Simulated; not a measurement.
Reactions of `C=C([SiH3])[SiH2]O`.

Calculated with an electronic-structure code (gas phase, PBE0-D4/def2-TZVP geometries, no zero-point term in ΔE). CCSD(T)/CBS adds triple-zeta CCSD(T) − MP2 to the extrapolated MP2 energy (def2 sets, frozen cores). This one scheme is used for every species. For Br, Ge outer-core shells are correlated without core-valence functions, which leaves a few kJ/mol of doubt a bond. Scalar relativity is left out up to krypton. Each species was taken in one conformer, which may not be the lowest. Close contacts that the SMILES don't draw, and that count in the energies: O···B 1.68 Å in `BCO`; O···B 1.75 Å in `BC(C)=O`; O···B 1.73 Å in `BC(=O)CO`.

Q: Order these by ΔE at CCSD(T)/CBS, lowest first. (Best estimate.)
A. `C=C([SiH3])[SiH2]O` + `[F][GeH2][Br]` → `O[SiH2][GeH2][F]` + `C=C([SiH3])Br`
B. `C=C([SiH3])[SiH2]O` + `C[SiH2]NC=S` → `C[SiH2]N[SiH2]O` + `C=C([SiH3])C=S`
C. `C=C([SiH3])[SiH2]O` → `O[Si]1([SiH3])CC1`
D. `C=C([SiH3])[SiH2]O` + H₂ → `C=C[SiH2]O` + SiH₄
E. `C=C([SiH3])[SiH2]O` + `BC(C)=O` → `C=C([SiH3])[SiH3]` + `BC(=O)CO`
F. `C=C([SiH3])[SiH2]O` + SiH₄ → `C=C([SiH3])[SiH2][SiH3]` + H₂O
G. `C=C([SiH3])[SiH2]O` → `C=C[SiH3]` + `O[SiH]`
H. `C=C([SiH3])[SiH2]O` + `BCO` → `BCO[SiH3]` + `C=C[SiH2]O`

A: H (-0.83 eV), B (-0.33 eV), D (-0.16 eV), C (+0.44 eV), F (+0.90 eV), A (+1.35 eV), E (+1.80 eV), G (+2.01 eV).

Largest T1 diagnostic: 0.017, for `BC(C)=O`.

Wall times of runs on species here (2 to 15 atoms): PBE0-D4/def2-TZVP relaxation (20 runs), 0.15 to 81 s each on 2 to 4 threads, plus one NVIDIA H100 GPU for 2 of the runs; PBE0-D4/def2-TZVP vibrational analysis (11 runs), 0.15 s to 4 min each on 2 to 4 threads. They ran on various AMD EPYC, Arm Neoverse and Intel Xeon processors (where recorded). Some hosts and some GPUs were shared, and the program was a development build.
